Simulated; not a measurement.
`C[O][Y]([NH2])[Cl]` + NH₃ → `C[O][Y]([NH2])[NH2]` + HCl  (ligand exchange at a Y–Cl bond)

Gas-phase electronic energies from the program, PBE0-D4/def2-TZVP geometries. CCSD(T)/CBS adds triple-zeta CCSD(T) − MP2 to the extrapolated MP2 energy (def2 sets, frozen cores). This one scheme is used for every species. Functionals use def2-TZVPP. Elements past krypton have def2 core potentials. For Y outer-core shells are correlated without core-valence functions, which leaves a few kJ/mol of doubt a bond. Each species was taken in one conformer, which may not be the lowest.

```json
{"level": "PBE-D4", "ΔE (eV)": "1.49"}
{"level": "revPBE-D4", "ΔE (eV)": "1.48"}
{"level": "PBE0", "ΔE (eV)": "1.57"}
{"level": "HF/def2-TZVPP", "ΔE (eV)": "1.75"}
```

Task: What does CCSD(T)/CBS give? (An estimate is asked.)

Result: the program gave: +1.54 eV. The listed levels differ from it by -0.05, -0.06, 0.03, 0.21 eV.

Largest T1 diagnostic among the species: 0.013.

From r2SCAN to r2SCAN0 (25 % exact exchange), in def2-TZVPP and without D4, ΔE moves by +0.04 eV. In def2-TZVPP, CCSD(T) changes the Hartree–Fock value by −0.25 eV (the triples alone add −0.02 eV) and MP2 changes it by −0.23 eV. Leaving LDA and LC-ωPBE aside and taking each functional with its dispersion term where it has one, the values, not all of them listed here, spread over 0.16 eV, from BLYP-D4 to BHLYP-D4. LDA lies −0.04 eV from PBE without D4.

CCSD(T)/CBS has its own doubt, a few kJ/mol and more with outer-core shells, so smaller differences from it don't rank the levels.

Wall-clock times of runs on species here (2 to 12 atoms): revPBE-D4/def2-TZVPP single point (4 runs), 0.2 to 15 s each; PBE-D4/def2-TZVPP single point (4 runs), 0.25 to 19 s each; LC-wPBE/def2-TZVPP single point (3 runs), 0.75 to 16 s each; CCSD(T)/def2-TZVPP single point (4 runs), 0.25 s to 13 min each. They ran on 2 to 4 threads of AMD EPYC or AMD EPYC 7R13 (where recorded). Some hosts were shared, and the program was a development build.
